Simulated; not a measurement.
Ionisation ladder of thorium, from Th44+ to Th65+. Each ion is in the ground configuration listed by NIST, and IE = E(next ion) - E(this ion). Calculated with a radial shooting solver on a logarithmic mesh with Libxc functionals: Dirac Kohn-Sham, BLYP, spin-unpolarised, spherical densities, finite nucleus; open shells fill j = l - 1/2 first; Fermi nuclear charge, rms radius 5.7848 fm.

| species | configuration | E (hartree) | IE, Delta-SCF (eV) | -e(HOMO) (eV) | HOMO | <r> HOMO (bohr) | IE, NIST (eV) | kind | error (eV) |
|---|---|---|---|---|---|---|---|---|---|
| Th44+ | [Kr] 4d10 | -25300.7800 | 2390.6 | 2356.3 | 4d5/2 | 0.332 | 2390 | theory | +0.6 |
| Th45+ | [Kr] 4d9 | -25212.9289 | 2459.5 | 2424.9 | 4d5/2 | 0.330 | 2455 | theory | +4.5 |
| Th46+ | [Kr] 4d8 | -25122.5427 | 2529.1 | 2494.2 | 4d5/2 | 0.328 | 2524 | theory | +5.1 |
| Th47+ | [Kr] 4d7 | -25029.6003 | 2599.2 | 2564.1 | 4d5/2 | 0.326 | 2598 | theory | +1.2 |
| Th48+ | [Kr] 4d6 | -24934.0807 | 2669.9 | 2634.5 | 4d5/2 | 0.324 | 2669 | theory | +0.9 |
| Th49+ | [Kr] 4d5 | -24835.9632 | 2741.2 | 2705.4 | 4d5/2 | 0.322 | 2737 | theory | +4.2 |
| Th50+ | [Kr] 4d4 | -24735.2273 | 2867.5 | 2830.8 | 4d3/2 | 0.313 | 2864 | theory | +3.5 |
| Th51+ | [Kr] 4d3 | -24629.8476 | 2941.4 | 2904.4 | 4d3/2 | 0.312 | 2935 | theory | +6.4 |
| Th52+ | [Kr] 4d2 | -24521.7529 | 3015.8 | 2978.5 | 4d3/2 | 0.310 | 3013 | theory | +2.8 |
| Th53+ | [Kr] 4d1 | -24410.9234 | 3090.8 | 3053.2 | 4d3/2 | 0.308 | 3086 | theory | +4.8 |
| Th54+ | [Kr] | -24297.3397 | 3381.0 | 3344.9 | 4p3/2 | 0.320 | 3375 | theory | +6.0 |
| Th55+ | [Ar] 3d10 4s2 4p5 | -24173.0909 | 3453.3 | 3417.1 | 4p3/2 | 0.319 | 3445 | theory | +8.3 |
| Th56+ | [Ar] 3d10 4s2 4p4 | -24046.1853 | 3525.8 | 3489.5 | 4p3/2 | 0.317 | 3522 | theory | +3.8 |
| Th57+ | [Ar] 3d10 4s2 4p3 | -23916.6149 | 3598.5 | 3562.1 | 4p3/2 | 0.316 | 3593 | theory | +5.5 |
| Th58+ | [Ar] 3d10 4s2 4p2 | -23784.3740 | 3958.7 | 3919.2 | 4p1/2 | 0.291 | 3943 | theory | +15.7 |
| Th59+ | [Ar] 3d10 4s2 4p1 | -23638.8941 | 4037.7 | 3998.2 | 4p1/2 | 0.290 | 4025 | theory | +12.7 |
| Th60+ | [Ar] 3d10 4s2 | -23490.5100 | 4252.5 | 4214.1 | 4s1/2 | 0.294 | 4230 | theory | +22.5 |
| Th61+ | [Ar] 3d10 4s1 | -23334.2327 | 4329.4 | 4290.9 | 4s1/2 | 0.293 | 4313 | semi-emp. | +16.4 |
| Th62+ | [Ar] 3d10 | -23175.1290 | 6975.3 | 6892.7 | 3d5/2 | 0.139 | 6972 | theory | +3.3 |
| Th63+ | [Ar] 3d9 | -22918.7903 | 7141.6 | 7058.2 | 3d5/2 | 0.138 | 7130 | theory | +11.6 |
| Th64+ | [Ar] 3d8 | -22656.3399 | 7309.4 | 7225.3 | 3d5/2 | 0.138 | 7299 | theory | +10.4 |
| Th65+ | [Ar] 3d7 | -22387.7251 | 7478.5 | 7393.7 | 3d5/2 | 0.137 | 7480 | theory | -1.5 |

Reference values: NIST Atomic Spectra Database (exp. = measured, semi-emp. = semi-empirical, theory = theoretical value adopted there). The ionisation energy per charge of the ion left behind rises most, in proportion, at Th62+ ([Ar] 3d10), from 69.830 to 110.72 eV. Spin polarisation and multiplet splitting are left out, so open shells lie too high by an amount that depends on their filling.

Beside tabulated values, note that spin-unpolarised runs miss the spin-polarisation part of the exchange energy of open shells.

Cost: 23 timed runs behind this took 0.07 to 0.11 s of wall time each (median 0.09 s), on one thread (processor not recorded).
